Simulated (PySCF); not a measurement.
Species: 1-methylspiro(2.4)hepta-4,6-diene, C8H10.
Z-matrix (Å and degrees, GFN2-xTB geometry), rows numbered from 1:
```
C 
C   1  1.5054
C   2  1.4807  1  121.18
C   3  1.5214  2   61.15  1   109.68
C   4  1.4697  2  121.04  3  -110.71
C   5  1.3445  4  108.71  2  -144.98
C   6  1.4436  5  109.00  4    -0.44
C   7  1.3449  6  109.20  5     0.24
H   1  1.0885  2  110.62  3  -147.90
H   1  1.0892  2  109.78  3    92.56
H   1  1.0861  2  111.04  3   -27.31
H   2  1.0842  1  113.66  3  -147.30
H   3  1.0795  2  118.38  4  -106.09
H   3  1.0793  2  119.58  4   106.44
H   5  1.0746  4  123.42  2    34.68
H   6  1.0751  5  126.83  4   179.53
H   7  1.0752  6  124.14  5  -179.59
H   8  1.0738  4  124.09  2   -36.51
```

NICS is the negative of the GIAO shielding at a point without a nucleus: at the ring centre (0) and 1 Å above and below it (1); zz is the component along the ring normal. Level: GIAO PBE0/pcSseg-1 (PySCF, non-relativistic, gas phase) on the GFN2-xTB geometry, one conformer.

Ring bond lengths (Å), with Mayer bond orders in brackets: C2–C3 1.481 (0.96), C3–C4 1.521 (0.84), C4–C2 1.528 (0.82); C4–C5 1.470 (1.06), C5–C6 1.345 (1.74), C6–C7 1.444 (1.13), C7–C8 1.345 (1.74), C8–C4 1.469 (1.06).

Question: What do the NICS probes read (ppm)?

Answer: 
```json
{"ring": "C2–C3–C4", "type": "3-membered carbocycle; formal bonds all single", "NICS(0)": "-42.1", "NICS(1), two faces": "-6.5 / -6.8", "NICS(1)zz, two faces": "-19.4 / -21.3", "rms pucker (Å)": "0.00", "centre to ring atoms, mean (Å)": "0.87"}
{"ring": "C4–C5–C6–C7–C8", "type": "5-membered carbocycle; formal bonds 2 double, 3 single", "NICS(0)": "-3.4", "NICS(1), two faces": "-5.6 / -5.7", "NICS(1)zz, two faces": "-12.5 / -12.4", "rms pucker (Å)": "0.00", "centre to ring atoms, mean (Å)": "1.20"}
```

Question: What do they say, and how far can they be read as aromaticity?

Answer: 
- C2–C3–C4: mean NICS(1)zz -20.3 ppm, shielded. C2, C3, C4 have four or more neighbours; no verdict on aromaticity is drawn. NICS(0) lies 35 ppm below the mean NICS(1).
- C4–C5–C6–C7–C8: mean NICS(1)zz -12.5 ppm, shielded. C4 has four or more neighbours, and the NICS criterion for π rings isn't applied.

Question: What are the shieldings of the ring atoms and their hydrogens in the same run (means over atoms taken as equivalent)?

Answer: 
```tsv
atoms	environment	σ isotropic (ppm)
C2	three-membered-ring carbon	160.2
C3	three-membered-ring carbon	163.1
C4	sp3 carbon at a ring junction	139.9
C5	alkene CH carbon	38.3
C6	alkene CH carbon	51.7
C7	alkene CH carbon	48.8
C8	alkene CH carbon	43.6
H12	methine hydrogen	29.69
H13	methylene hydrogen	30.29
H14	methylene hydrogen	30.00
H15	vinylic hydrogen	25.41
H16	vinylic hydrogen	25.07
H17	vinylic hydrogen	24.95
H18	vinylic hydrogen	25.27
```

The list is cut; further classes of hydrogen are left out.

The PBE0/pcSseg-1 NMR shielding run behind this (18 atoms in its input) took 42 s (wall time) on one thread (processor not recorded).
